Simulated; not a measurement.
Reactions of `[F][GeH]`.

Gas-phase electronic energies from the program, PBE0-D4/def2-TZVP geometries. CBS: MP2 limit from def2 TZ/QZ plus the TZ coupled-cluster correction, frozen cores. DFT in def2-TZVPP. Elements past krypton have def2 core potentials. For Ga, Ge, In, Se, Ta, Te outer-core shells are correlated without core-valence functions, which leaves a few kJ/mol of doubt a bond. Scalar relativity is left out up to krypton. Each species was taken in one conformer, which may not be the lowest.

| reaction | PBE0-D4 (eV) | PBE-D4 (eV) | HF/CBS(def2) (eV) | ωB97X-V (eV) | CCSD(T)/CBS(def2) (eV) |
| --- | --- | --- | --- | --- | --- |
| `[F][GeH]` + `[NH]=[Ta]([NH2])([NH2])[OH]` → `[OH][GeH]` + `[NH]=[Ta]([NH2])([NH2])[F]` | -0.25 | -0.28 | -0.15 | -0.23 | -0.23 |
| `[F][GeH]` + `CCCC(C)C(C)C` → `C[CH](C)[Ge][F]` + `CCCCC` | -0.35 | -0.39 | -0.36 | -0.30 | -0.36 |
| `[F][GeH]` + `C[Se][GaH2]` → `[CH3][Ge][F]` + `[GaH2][SeH]` | -0.60 | -0.58 | -0.59 | -0.60 | -0.63 |
| `[F][GeH]` + `[Cl][InH2]` → `[GeH2]` + `[F][InH][Cl]` | 0.53 | 0.55 | 0.47 | 0.53 | 0.46 |
| `[F][GeH]` + `[SiH3][N]([SiH3])[GaH2]` → `[SiH3][N]([SiH3])[GeH]` + `[F][GaH2]` | -0.16 | -0.16 | -0.13 | -0.13 | -0.15 |
| `[F][GeH]` + `N[SiH2]S[SiH2]N` → `[NH2][GeH]` + `N[SiH2]S[SiH2]F` | -0.55 | -0.53 | -0.59 | -0.52 | -0.63 |
| `[F][GeH]` + `N[SiH2]C(F)[TeH]` → `[NH2][Ge][F]` + `FC([SiH3])[TeH]` | -0.46 | -0.51 | -0.37 | -0.46 | -0.47 |
| `[F][GeH]` + `C[O][AlH][GeH3]` → `C[O][Ge][F]` + `[AlH2][GeH3]` | 0.11 | 0.06 | 0.24 | 0.10 | 0.11 |
| `[F][GeH]` + `[OH][AlH][CH2]O[SiH3]` → `[F][Ge][O][SiH3]` + `[CH3][AlH][OH]` | -2.55 | -2.53 | -2.72 | -2.60 | -2.68 |
| `[F][GeH]` + `C[S][GeH3]` → `C[S][Ge][F]` + GeH₄ | -0.91 | -0.99 | -0.69 | -0.83 | -0.88 |

Largest T1 diagnostic: 0.018, for `[NH]=[Ta]([NH2])([NH2])[F]`.

Wall-clock times of runs on species here (3 to 26 atoms): PBE-D4/def2-TZVPP single point (31 runs), 0.6 to 6.5 s each on 2 to 6 threads, plus one NVIDIA H100 GPU for 3 of the runs; PBE0-D4/def2-TZVP vibrational analysis (24 runs), 3 s to 4.7 min each on 2 to 4 threads. They ran on various AMD EPYC, Arm Neoverse and Intel Xeon processors (where recorded). Some hosts and some GPUs were shared with other jobs. The program was a development build.
